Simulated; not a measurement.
Program: an electronic-structure code. Geometries: PBE0-D4/def2-TZVP. ΔE: electronic, gas phase. CCSD(T)/CBS adds triple-zeta CCSD(T) − MP2 to the extrapolated MP2 energy (def2 sets, frozen cores). This one scheme is used for every species. Functionals use def2-TZVPP. B3LYP here is the variant with VWN-RPA as its local correlation; programs differ in this. def2 core potentials past Kr. For Ge, Sb outer-core shells are correlated without core-valence functions, which leaves a few kJ/mol of doubt a bond. Scalar relativity is left out up to krypton. One conformer a species, not always the lowest.

Consider the redistribution: `C#[C][GeH2][NH2]` + `O[BH][SbH2]` → `C#[C][GeH2][SbH2]` + `NBO`.

Problem. Is it downhill or uphill in electronic energy at CCSD(T)/CBS, and by how much? (Estimate.)

Solution. The program gave: Downhill: ΔE = -1.68 eV.

Problem. What do these levels give: B3LYP-D4, r2SCAN0-D4, revPBE, BLYP, HF/def2-SVP, CCSD(T)/def2-SVP? (An estimate is asked.)

Solution. The program gave: B3LYP-D4 -1.78, r2SCAN0-D4 -1.77, revPBE -1.69, BLYP -1.74, HF/def2-SVP -1.80, CCSD(T)/def2-SVP -1.75 eV.

Largest T1 diagnostic among the species: 0.015.

Leaving LDA and LC-ωPBE aside and taking each functional with its dispersion term where it has one, the values, not all of them listed here, spread over 0.14 eV, from BHLYP-D4 to ωB97X-V. LDA lies −0.09 eV from PBE without D4. At CCSD(T), def2-SVP lies −0.07 eV from the extrapolated value and def2-TZVPP +0.06 eV.

Wall-clock times of runs on species here (7 to 9 atoms): LC-wPBE/def2-TZVPP single point (4 runs), 1.6 to 2.7 s each; r2SCAN0-D4/def2-TZVPP single point (4 runs), 2.5 to 5.5 s each; wB97X-V/def2-TZVPP single point (4 runs), 3.9 to 8.5 s each; PBE0-D4/def2-TZVP vibrational analysis (4 runs), 62 s to 2.3 min each. They ran on 2 to 4 threads of various AMD EPYC and Arm Neoverse processors (where recorded). Some hosts were shared, and the program was a development build.
